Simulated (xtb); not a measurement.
xtb was given this input:
```
$ xtb mol.xyz --gfn 2 --uhf 1 --etemp 3000 --json

# file mol.xyz
5

C     -1.13014189     0.00566523    -0.00711113
Si     0.81261806    -0.00407353     0.00511319
H     -1.52987408    -0.60088156    -0.82180865
H     -1.52612189     1.01530756    -0.13055784
H     -1.53980551    -0.39138794     0.92344859
```

### Question
What does this run give for the total energy (a free energy at this electronic temperature), dipole moment, partial charges in atom order?

### Answer

```json
{
  "total energy (a free energy at this electronic temperature)": "-5.2931 Eh",
  "dipole_moment": "0.21 D",
  "partial_charges_in_atom_order": "C1 -0.19, Si2 0.21, H3 -0.01, H4 -0.01, H5 -0.01"
}
```
